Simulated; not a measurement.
## Errors in the atomisation enthalpy at 298 K

10 molecules with oxygen; the atomisation enthalpy at 298 K in kJ/mol, computed less measured. Shapes, held fixed at every level: PBE0-D4/def2-TZVP. Flexible molecules stand in one conformer, not always the lowest. Thermal terms are harmonic and unscaled (PBE0-D4/def2-TZVP); the spin-orbit lowering of the free atoms is taken from their spectra. Programs: an electronic-structure code. Measured values: Active Thermochemical Tables, CRC Handbook of Chemistry and Physics.

Levels: A = HF/def2-TZVPP; B = PBE-D4/def2-TZVPP; C = MP2/def2-TZVPP; D = CCSD(T)/def2-SVP.

| molecule | from tabulated heats | A | B | C | D |
| --- | --- | --- | --- | --- | --- |
| HOI (hypoiodous acid) | 635 | -367 | +24 | -13 | -116 |
| HNO3 (peroxynitrous acid) | 1451 | -1048 | +203 | -1 | -188 |
| CH3NO (formamide) | 2286 | -807 | +98 | -23 | -153 |
| CH4N2O (urea) | 3029 | -1118 | +129 | -45 | -229 |
| C3H4O2 (methylglyoxal) | 3792 | -1189 | +151 | +2 | -172 |
| C3H8O (1-propanol) | 4399 | -1199 | +73 | -60 | -202 |
| C3H8O (methoxyethane) | 4360 | -1188 | +79 | -60 | -193 |
| C4H6O3 (propylene carbonate) | 5506 | -1736 | +182 | -24 | -293 |
| C4H8O (ethyl vinyl ether) | 5002 | -1383 | +122 | -55 | -221 |
| C4H10OS (diethyl sulfoxide) | 5779 | -1683 | +126 | -87 | -387 |

Sum up the errors.


```csv
level,kind,mean error,mean absolute error,worst case
HF/def2-TZVPP,Hartree–Fock,-1171.8,1171.8,C4H6O3
PBE-D4/def2-TZVPP,GGA,+118.7,118.7,HNO3
MP2/def2-TZVPP,perturbation theory,-36.6,37.0,C4H10OS
CCSD(T)/def2-SVP,coupled cluster or CI,-215.4,215.4,C4H10OS
```

On this set MP2/def2-TZVPP has the smallest mean absolute error and HF/def2-TZVPP the largest. HF/def2-TZVPP is too low in 10 of 10; PBE-D4/def2-TZVPP is too high in 10 of 10; MP2/def2-TZVPP is too low in 9 of 10; CCSD(T)/def2-SVP is too low in 10 of 10. The molecules' own spin-orbit binding is left out, so errors for heavy halides read too negative. The tabulated values of CH4N2O, C4H6O3 are in doubt (older tables, estimates, or at odds with other calculations) and kept here. Over the 8 molecules whose values aren't doubted the mean absolute errors are A 1108.0; B 109.5; C 37.6; D 204.0. For HF/def2-TZVPP and CCSD(T)/def2-SVP the error grows with the size of the molecule. Hartree–Fock lacks correlation and underbinds. Correlated wave functions converge slowly with the basis. T1 is large for HNO3 (0.025), so single-reference values are less sure there. For atoms past krypton def2 sets carry core potentials with scalar relativity. Outer-core shells of I are correlated in most correlated rows, in sets that cover them unevenly. The set is small.

Wall-clock times with 3 to 16 atoms in the input: PBE-D4/def2-TZVPP single point (10 runs), 0.35 to 15 s each on 2 to 4 threads, plus one NVIDIA H100 GPU for 2 of the runs; CCSD(T)/def2-SVP single point (10 runs), 0.25 to 12 s each on 2 to 4 threads, plus one NVIDIA H100 GPU for 2 of the runs; CCSD(T)/def2-TZVPP single point (10 runs), 1.8 s to 3.4 min each on 2 to 4 threads, plus one NVIDIA H100 GPU for 2 of the runs; PBE0-D4/def2-TZVP vibrational analysis (10 runs), 5 s to 5.2 min each on 2 to 4 threads, plus one NVIDIA H100 GPU for 2 of the runs. They ran on 2 to 4 threads of various AMD EPYC, Arm Neoverse and Intel Xeon processors (where recorded), plus one NVIDIA H100 GPU for 8 of the runs. Each time covers all that its run computed. Some hosts and some GPUs were shared, so the times are rough. The program was a development build.
